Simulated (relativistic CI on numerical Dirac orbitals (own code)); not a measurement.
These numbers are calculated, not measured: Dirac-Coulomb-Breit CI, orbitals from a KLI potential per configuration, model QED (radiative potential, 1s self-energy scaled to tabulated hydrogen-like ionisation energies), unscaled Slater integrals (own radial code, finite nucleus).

The strongest absorption lines from the ground level of an ion, among the configurations computed and to levels below about 28100 eV (vacuum wavelength in Å, gf): 0.5438 (0.9), 0.5549 (0.87), 0.5550 (1.4), 0.5552 (1.7), 0.5870 (0.67), 0.7186 (4.1), 0.7195 (1.3), 1.9982 (0.6).

Question: Which ion is it?
A. Cf92+
B. Cn104+
C. Cf90+
D. Pa83+

Answer: C. Cf90+ has 8 electrons and the ground level 2s2 2p4 3P_2; the strongest line goes to 2s2 2p3 3d 3D°_3. The pattern of lines fixes the number of electrons, and along that sequence the line energies rise steadily with the charge (about as its square where n changes within one kind of shell, about linearly where n is kept but much faster in heavy ions where fine structure, which grows about as Z⁴, sets the gap, and irregularly where shells cross), which fixes Z. Configurations outside the model, such as inner-shell arrays, can give stronger lines. At this charge energies of transitions that change n are usually good to better than 1 %, and those within a shell (Δn = 0) to a few per cent.

LS names give the leading component of a level, which can be under half, so a name can repeat, a term be missing and a line seem to break the LS rules.

The calculation behind this took 1.1 s of wall time on one thread (processor not recorded).
